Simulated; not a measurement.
SF₂ held linear (the molecule's equilibrium structure is bent), run as a restricted closed-shell singlet that fills only one orbital of a degenerate π pair; the triplet was not tried in this run.

Geometry (Å), basis def2-TZVPD:
```xyz
3

F      0.00000     0.00000    -1.85692
S      0.00000     0.00000     0.00000
F      0.00000     0.00000     1.85692
```

Output of a run of the program:

```
WARN dft: RAYON_NUM_THREADS=1 ignored (pool sized by the plan → 1); use --threads N
Functional definition: wB97X
integrals: 0.05 GiB planned
690 factors; their error is unknown
integrals: 0.09 GiB planned
162 factors; integrals over basis functions are off by at most 1.3e-4 eV
mean field: 0.45 GiB planned
mean field evaluation 1: about -16261.5839 eV, gradient 5.0e1 eV
mean field evaluation 2: about -16251.4486 eV, gradient 9.8e1 eV
mean field evaluation 4: about -16265.9146 eV, gradient 7.0e-1 eV
mean field evaluation 8: about -16265.9433 eV, gradient 1.1e-1 eV
mean field evaluation 16: about -16265.9433 eV, gradient 3.1e-5 eV
mean field -16265.94328792 eV, -597.7623903785 hartree, gradient 3.1e-5 eV, S^2 0.000000; 0 other end points of the search recorded, 0 dependent functions left out
reference -16265.94324301 eV, -597.7623887281 hartree; 17, 17 occupied and 109, 109 virtual orbitals, 690 factors
Total energy: -16265.94324301 eV, -597.7623887281 hartree
```

Task: Write an input that produces this run.

Result: Several could match; the one computed here: 
Input:
```yaml
crystal:
  periodic: [false, false, false]
  atoms:
    - {symbol: F, position_ang: [-0.00000000, -0.00000000, -1.85692335]}
    - {symbol: S, position_ang: [0.00000000, 0.00000000, 0.00000000]}
    - {symbol: F, position_ang: [0.00000000, 0.00000000, 1.85692335]}
basis:
  gaussian:
    orbitals: def2-TZVPD
hamiltonian:
  xc: {name: wB97X}
```
